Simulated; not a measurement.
Species: the radon ion Rn16+. Configuration: [Xe] 4f14 5d2.

Method: non-relativistic Kohn-Sham, PBE, spin-polarised, spherical densities, point nucleus; open shells are filled with parallel spins first (spin-orbit coupling, left out, can overturn this in heavy ions); relativity is left out, which matters for an element this heavy; computed with a radial shooting solver on a logarithmic mesh with Libxc functionals.

Energy parts (eV):
part                       energy
total                  -592851.72
kinetic                 592738.11
electron-nucleus      -1386430.25
Hartree                 211156.48
exchange-correlation    -10316.06

Orbitals (lengths in bohr, moments of r in powers of bohr):
[
 {"orbital": "1s up", "occ.": "1", "eigenvalue (eV)": "-87587.24", "<r>": "0.01759"},
 {"orbital": "1s down", "occ.": "1", "eigenvalue (eV)": "-87587.23", "<r>": "0.01759"},
 {"orbital": "2s up", "occ.": "1", "eigenvalue (eV)": "-15205.11", "<r>": "0.07383"},
 {"orbital": "2s down", "occ.": "1", "eigenvalue (eV)": "-15204.65", "<r>": "0.07383"},
 {"orbital": "2p up", "occ.": "3", "eigenvalue (eV)": "-14683.27", "<r>": "0.06231"},
 {"orbital": "2p down", "occ.": "3", "eigenvalue (eV)": "-14682.91", "<r>": "0.06231"},
 {"orbital": "3s up", "occ.": "1", "eigenvalue (eV)": "-3949.693", "<r>": "0.1848"},
 {"orbital": "3s down", "occ.": "1", "eigenvalue (eV)": "-3949.491", "<r>": "0.1848"},
 {"orbital": "3p up", "occ.": "3", "eigenvalue (eV)": "-3698.666", "<r>": "0.1756"},
 {"orbital": "3p down", "occ.": "3", "eigenvalue (eV)": "-3698.466", "<r>": "0.1756"},
 {"orbital": "3d up", "occ.": "5", "eigenvalue (eV)": "-3230.468", "<r>": "0.1526"},
 {"orbital": "3d down", "occ.": "5", "eigenvalue (eV)": "-3230.152", "<r>": "0.1526"},
 {"orbital": "4s up", "occ.": "1", "eigenvalue (eV)": "-1163.938", "<r>": "0.3990"},
 {"orbital": "4s down", "occ.": "1", "eigenvalue (eV)": "-1163.603", "<r>": "0.3990"},
 {"orbital": "4p up", "occ.": "3", "eigenvalue (eV)": "-1051.205", "<r>": "0.3999"},
 {"orbital": "4p down", "occ.": "3", "eigenvalue (eV)": "-1050.836", "<r>": "0.3999"},
 {"orbital": "4d up", "occ.": "5", "eigenvalue (eV)": "-842.2347", "<r>": "0.3995"},
 {"orbital": "4d down", "occ.": "5", "eigenvalue (eV)": "-841.7789", "<r>": "0.3994"},
 {"orbital": "4f up", "occ.": "7", "eigenvalue (eV)": "-555.8492", "<r>": "0.3940"},
 {"orbital": "4f down", "occ.": "7", "eigenvalue (eV)": "-555.3345", "<r>": "0.3936"},
 {"orbital": "5s up", "occ.": "1", "eigenvalue (eV)": "-451.1317", "<r>": "0.8133"},
 {"orbital": "5s down", "occ.": "1", "eigenvalue (eV)": "-448.3533", "<r>": "0.8123"},
 {"orbital": "5p up", "occ.": "3", "eigenvalue (eV)": "-407.6327", "<r>": "0.8437"},
 {"orbital": "5p down", "occ.": "3", "eigenvalue (eV)": "-404.7910", "<r>": "0.8431"},
 {"orbital": "5d up", "occ.": "2", "eigenvalue (eV)": "-330.9952", "<r>": "0.9155"},
 {"orbital": "5d down", "occ.": "0", "eigenvalue (eV)": "-328.1144", "<r>": "0.9158"},
 {"orbital": "6s up", "occ.": "0", "eigenvalue (eV)": "-236.9506", "<r>": "1.445"},
 {"orbital": "6s down", "occ.": "0", "eigenvalue (eV)": "-235.4082", "<r>": "1.448"},
 {"orbital": "6p up", "occ.": "0", "eigenvalue (eV)": "-218.3090", "<r>": "1.511"},
 {"orbital": "6p down", "occ.": "0", "eigenvalue (eV)": "-216.8289", "<r>": "1.513"}
]

The highest occupied level is 5d up at -331.00 eV. The spin density at the nucleus is -2.634 e/bohr^3 (1s -0.083, 2s -0.417, 3s -0.395, 4s 0.262, 5s -2.002). For comparison, the ionisation energy in NIST's Atomic Spectra Database is 342 eV (theoretical). In exact Kohn-Sham theory the highest level is minus the ionisation energy, but local and semilocal functionals leave it too shallow, through self-interaction and a potential that decays too fast; potentials with the right tail come closer. The density falls to 0.001 e/bohr^3 at r = 1.97 bohr. Summed over all electrons, <r^2> = 14.54 bohr^2, which gives a Langevin (diamagnetic) susceptibility term of -11.5 x 10^-6 cm^3/mol. Spin moment in Bohr magnetons: 2.

Timing: the run behind this took 0.25 s of wall time on one thread (processor not recorded).
